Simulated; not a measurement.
Reaction (ligand exchange at the Al–C bond): `BN([SiH3])[CH2][AlH2]` + `N[SiH3]` → `[AlH2][NH][SiH3]` + `BN(C)[SiH3]`

Calculated with an electronic-structure code (gas phase, PBE0-D4/def2-TZVP geometries, no zero-point term in ΔE). CBS: MP2 limit from def2 TZ/QZ plus the TZ coupled-cluster correction, frozen cores. This one scheme is used for every species. Functionals use def2-TZVPP. B3LYP here is the variant with VWN-RPA as its local correlation; programs differ in this. Each species was taken in one conformer, which may not be the lowest. Close contacts that the SMILES don't draw, and that count in the energies: H···Al 1.95 Å in `BN([SiH3])[CH2][AlH2]`.

`BN([SiH3])[CH2][AlH2]`:

```xyz
14

B     1.053   -0.126    0.942
N     0.363    0.152   -0.217
Si    1.093    0.824   -1.665
C    -1.093   -0.126   -0.270
Al   -1.461   -0.857    1.550
H     2.219    0.051    1.110
H     0.438   -0.600    1.906
H     2.540    1.035   -1.423
H     0.879   -0.121   -2.790
H     0.419    2.108   -1.986
H    -1.302   -0.827   -1.086
H    -1.634    0.799   -0.501
H    -2.015    0.121    2.675
H    -1.498   -2.433    1.755
```

`N[SiH3]`:

```xyz
7

N     0.768   -0.378   -0.636
Si   -0.392    0.251    0.467
H     1.016    0.153   -1.455
H     0.781   -1.366   -0.835
H    -0.010    1.652    0.781
H    -1.806    0.274   -0.015
H    -0.357   -0.586    1.694
```

`[AlH2][NH][SiH3]`:

Cartesian coordinates in Å:
```
Al -0.673 -0.864 1.405
N -0.613 0.181 -0.037
Si 0.733 0.583 -1.042
H 0.668 -1.551 1.882
H -2.074 -1.039 2.121
H -1.488 0.606 -0.317
H 0.526 0.155 -2.455
H 1.921 -0.120 -0.493
H 1.001 2.048 -1.063
```

`BN(C)[SiH3]`:

Cartesian coordinates in Å:
```
B -1.579 -0.193 0.408
N -0.257 -0.053 -0.017
C 0.146 -0.338 -1.389
Si 1.022 0.473 1.057
H -1.857 0.054 1.546
H -2.411 -0.558 -0.375
H -0.721 -0.655 -1.969
H 0.577 0.548 -1.866
H 0.896 -1.135 -1.423
H 2.079 -0.574 1.115
H 0.460 0.721 2.402
H 1.645 1.710 0.512
```

CCSD(T)/CBS gives -99.3 kJ/mol.

(1) Another level gave -104.9 kJ/mol. Which?
A. r2SCAN-D4/def2-TZVPP
B. PBE0-D4/def2-TZVPP
C. B3LYP/def2-TZVPP
D. HF/def2-TZVPP

Largest T1 diagnostic among the species: 0.013.

## Answers

(1) C. B3LYP -104.9, r2SCAN-D4 -96.3, HF/def2-TZVPP -120.6, PBE0-D4 -91.2 kJ/mol.

From PBE to PBE0 (25 % exact exchange), in def2-TZVPP and without D4, ΔE moves by −3.1 kJ/mol. In def2-TZVPP, CCSD(T) changes the Hartree–Fock value by +19.2 kJ/mol (the triples alone add +2.8 kJ/mol) and MP2 changes it by +16.6 kJ/mol. The D4 term adds +3.5 kJ/mol with B3LYP and +2.0 kJ/mol with PBE0; it sums over pairs of atoms, weighted by their polarisabilities, and B3LYP, whose exchange is more repulsive, gets the larger term.

CCSD(T)/CBS has its own doubt, a few kJ/mol and more with outer-core shells, so smaller differences from it don't rank the levels.

Wall-clock times of runs on species here (7 to 14 atoms): PBE0-D4/def2-TZVPP single point (4 runs), 0.6 to 5.5 s each; r2SCAN-D4/def2-TZVPP single point (4 runs), 1.2 to 9 s each; PBE0-D4/def2-TZVP relaxation (4 runs), 4 s to 1.8 min each; PBE0-D4/def2-TZVP vibrational analysis (3 runs), 15 s to 3.8 min each; CCSD(T)/def2-TZVPP single point (4 runs), 3.6 s to 17 min each. They ran on 2 to 4 threads of Arm Neoverse V1 or Arm Neoverse V2 (where recorded). Some hosts were shared, and the program was a development build.
